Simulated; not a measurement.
System: ReF3, net charge 0, quintet state. The spin state was set by rule; other spins were not relaxed. SMILES: [F][Re]([F])[F]
Geometry: optimised at B3LYP-D3(BJ)/def2-TZVP.

Property: vertical electron affinity (to the quartet state of charge -1; a negative value means that the extra electron is unbound and the number depends on the basis; each state is the SCF solution reached for its spin), in eV. Cores are frozen in the correlated levels unless marked. Open shells are spin-unrestricted. No spin-orbit coupling. Frozen are the shells of the preceding noble gas and the d and f shells that filled before the atom's block. Past Kr the def2 sets carry scalar-relativistic core potentials. Anions need diffuse functions: def2-D sets add few. 

| level | program | vertical electron affinity (eV) |
|---|---|---|
| SVWN5/def2-TZVPD | unnamed code | 2.29 |
| B3LYP/def2-TZVPD | unnamed code | 2.17 |
| PBE0/def2-TZVPD | unnamed code | ? |
| BHLYP/def2-TZVPD | unnamed code | ? |
| CAM-B3LYP/def2-TZVPD | unnamed code | 2.15 |
| wB97M-V/def2-TZVPD | unnamed code | 2.05 |
| wB97X-V/def2-TZVPD | unnamed code | 2.05 |
| wB97X/def2-TZVPD | unnamed code | 2.27 |
| B2PLYP/def2-TZVPD | unnamed code | 1.98 |
| SCS-MP2/def2-SVPD | unnamed code | ? |

Q: Some entries are withheld; supply them.

A: 
- PBE0/def2-TZVPD, vertical electron affinity (eV): 1.88
- BHLYP/def2-TZVPD, vertical electron affinity (eV): 1.96
- SCS-MP2/def2-SVPD, vertical electron affinity (eV): 1.86
